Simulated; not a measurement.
Values are calculated unless marked as measured or tabulated.
Ca XVIII, configuration [He] 2s1. Level of theory: scalar-relativistic Kohn-Sham, PBE, spin-unpolarised, spherical densities, point nucleus; without spin polarisation the odd electron is poorly described (a radial shooting solver on a logarithmic mesh with Libxc functionals).

Normalised radial functions P(r) = r R(r), r in bohr:

| r | 1s | 3s |
|---|---|---|
| 0.003104 | 0.5296 | 0.0950 |
| 0.003852 | 0.6460 | 0.1159 |
| 0.004781 | 0.7851 | 0.1408 |
| 0.005981 | 0.9566 | 0.1714 |
| 0.007423 | 1.1508 | 0.2059 |
| 0.009213 | 1.3749 | 0.2454 |
| 0.01143 | 1.6285 | 0.2898 |
| 0.01419 | 1.9085 | 0.3380 |
| 0.01761 | 2.2073 | 0.3879 |
| 0.02186 | 2.5114 | 0.4360 |
| 0.02735 | 2.8102 | 0.4779 |
| 0.03394 | 3.0528 | 0.5021 |
| 0.04212 | 3.2144 | 0.4993 |
| 0.05228 | 3.2567 | 0.4561 |
| 0.06489 | 3.1460 | 0.3588 |
| 0.08053 | 2.8655 | 0.1965 |
| 0.09995 | 2.4270 | -0.0314 |
| 0.125 | 1.8576 | -0.3180 |
| 0.1552 | 1.2812 | -0.5952 |
| 0.1926 | 0.7690 | -0.7940 |
| 0.239 | 0.3890 | -0.8163 |
| 0.2967 | 0.1591 | -0.5780 |
| 0.3682 | 0.0500 | -0.0704 |
| 0.457 | 0.0113 | 0.5849 |
| 0.5717 | 0.0016 | 1.1612 |
| 0.7096 | 0.0001 | 1.3635 |
| 0.8806 | 0.0000 | 1.1516 |
| 1.093 | 0.0000 | 0.7090 |
| 1.356 | 0.0000 | 0.3085 |
| 1.684 | 0.0000 | 0.0895 |
| 2.089 | 0.0000 | 0.0160 |

1s: eigenvalue -4903.8 eV, 0 radial nodes, <r> = 0.0762 bohr, 90 % of the charge inside 0.136 bohr. 3s (empty): eigenvalue -478.35 eV, 2 radial nodes at r = 0.0973, 0.377 bohr, <r> = 0.732 bohr, 90 % of the charge inside 1.06 bohr.

The calculation behind this took 0.04 s of wall time on one thread (processor not recorded).
